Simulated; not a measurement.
Values are calculated unless marked as measured or tabulated.
Kinetic energies: the exact non-interacting value of the Kohn-Sham orbitals and orbital-free approximations, in hartree. Species: Fr [Rn] 7s1; U27+ [Kr] 4d10 4f14 5s2 5p3. Level of theory: non-relativistic Kohn-Sham, PBE, spin-polarised, spherical densities, point nucleus (a radial shooting solver on a logarithmic mesh with Libxc functionals). Every spin shell is full or empty, so the densities are truly spherical. Functionals are evaluated on that one density, not self-consistently.

functional,Fr,U27+
exact,22474.8,25366.3
Thomas-Fermi,21469,24237
von Weizsacker,7733.7,8696.7
TF + vW/9,22328,25203
TF + vW/5,23015,25976
LC94,22484,25377
APBEK,22489,25382
revAPBEK,22518,25416
Perdew 92,22330,25205
Thakkar,22298,25166
LKT,25942,29274
PG1,25176,28414
Ernzerhof,22373,25255

Of two timed runs behind this, the shorter took 0.26 s of wall time and the longer 0.34 s, on one thread (processor not recorded).
